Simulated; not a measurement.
Isolated molecules relaxed with PBE0-D4/def2-TZVP; ΔE leaves out vibrations. CBS: MP2 limit from def2 TZ/QZ plus the TZ coupled-cluster correction, frozen cores. Functionals use def2-TZVPP. B3LYP here is the variant with VWN-RPA as its local correlation; programs differ in this. Each species was taken in one conformer, which may not be the lowest.

Consider the formal exchange of groups at the Si–O bond: `C[SiH](S)O[SiH3]` + `BB(C)C` → `BB(C)C[SiH3]` + `C[SiH](O)S`.

```csv
level,ΔE (kcal/mol),difference from CCSD(T)/CBS
PBE-D4,18.6,-3.3
r2SCAN-D4,21.5,-0.4
PBE0-D4,19.9,-2.0
B3LYP-D4,23.1,1.2
ωB97X-V,22.0,0.1
ωB97M-V,21.6,-0.3
B2PLYP,23.0,1.1
PBE,18.6,-3.3
r2SCAN,21.5,-0.4
PBE0,19.9,-2.0
B3LYP,23.1,1.2
HF/def2-TZVPP,27.7,5.8
MP2/def2-TZVPP,21.8,-0.1
SCS-MP2/def2-TZVPP,23.1,1.2
CCSD/def2-TZVPP,22.6,0.7
CCSD(T)/def2-TZVPP,21.7,-0.2
HF/def2-QZVPP,28.2,6.3
MP2/def2-QZVPP,22.1,0.2
SCS-MP2/def2-QZVPP,23.4,1.5
HF/CBS(def2),28.2,6.3
MP2/CBS(def2),22.0,0.1
CCSD/CBS(def2),22.8,0.9
CCSD(T)/CBS,21.9,0
```

Largest T1 diagnostic among the species: 0.011.

From PBE to PBE0 (25 % exact exchange), in def2-TZVPP and without D4, ΔE moves by +1.2 kcal/mol. In def2-TZVPP, CCSD(T) changes the Hartree–Fock value by −6.0 kcal/mol (the triples alone add −0.9 kcal/mol) and MP2 changes it by −6.0 kcal/mol.

CCSD(T)/CBS has its own doubt, a few kJ/mol and more with outer-core shells, so smaller differences from it don't rank the levels.

Wall-clock times of runs on species here (10 to 15 atoms): PBE-D4/def2-TZVPP single point (4 runs), 1.5 to 4.2 s each; r2SCAN-D4/def2-TZVPP single point (4 runs), 2.3 to 8.5 s each; MP2/def2-QZVPP single point (4 runs), 15 to 42 s each; CCSD(T)/def2-TZVPP single point (4 runs), 1.9 to 6.6 min each. They ran on 2 to 4 threads of various AMD EPYC and Arm Neoverse processors. The hosts were shared with other jobs. The program was a development build.
